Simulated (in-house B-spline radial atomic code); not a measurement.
# Md⁺: [Rn] 5f13 7s1

Level of theory: Dirac-Kohn-Sham RPBE, spherical fractional occupations, Fermi nucleus of rms radius 5.89206 fm; calculated with a radial B-spline atomic code at the basis-set limit.

Z_r = [3n² - l(l+1)]/(2<r>); Z_e = n√(-2ε); the last column is Slater's effective charge. Values are occupation-weighted means over j. An effective charge above Z reflects the relativistic contraction of the inner shells.

```
shell  electrons   ε (eV)  <r> (bohr)     Z_r     Z_e  Slater
   1s          2  -145770     0.01181  126.97  103.51  100.70
   2s          2   -28248     0.04865  123.32   91.13   96.85
   2p          6   -23267     0.04646  107.62   82.71   96.85
   3s          2  -7338.5      0.1274  106.00   69.67   89.75
   3p          6    -5959      0.1326   94.29   62.78   89.75
   3d         10  -4662.7      0.1231   85.30   55.54   79.85
   4s          2  -1969.5      0.2745   87.42   48.13   73.25
   4p          6  -1512.7      0.2973   77.37   42.18   73.25
   4d         10    -1035      0.3103   67.67   34.89   61.85
   4f         14  -595.77      0.3001   59.99   26.47   50.45
   5s          2  -457.76      0.5569   67.34   29.00   43.35
   5p          6  -308.61      0.6274   58.18   23.81   43.35
   5d         10  -147.64       0.731   47.19   16.47   29.85
   6s          2  -68.178       1.233   43.80   13.43   12.20
   6p          6   -33.95       1.568   33.80    9.48   12.20
   5f         13  -12.073        1.09   28.89    4.71   18.80
   7s          1  -9.5113       3.494   21.04    5.85    3.20
```

The least bound orbital is 7s1/2 at -9.511 eV, and it is also the most diffuse (<r> = 3.494 bohr).

Spin-orbit splittings of the orbital energies (j = l + 1/2 above j = l - 1/2 when positive): 2p 6158 eV, 3p 1453 eV, 3d 277 eV, 4p 396.2 eV, 4d 69.94 eV, 4f 19.54 eV, 5p 103.3 eV, 5d 15.22 eV, 6p 15.54 eV, 5f 2.143 eV.

For the 1s electron the small component carries 15.9 % of the norm, the zero-frequency Breit interaction raises the level by 713.5 eV, self-energy by 519 eV, and vacuum polarisation lowers it by 150.2 eV.

The density falls to 0.001 bohr⁻³ at 4.332 bohr; Σ<r²> = 66.457 bohr² gives, by the non-relativistic formula and without the paramagnetism of open shells, a Langevin diamagnetic susceptibility of -52.63×10⁻⁶ cm³/mol.

Time and hardware: the calculation behind this took 2.6 s (wall time) on one thread (processor not recorded).
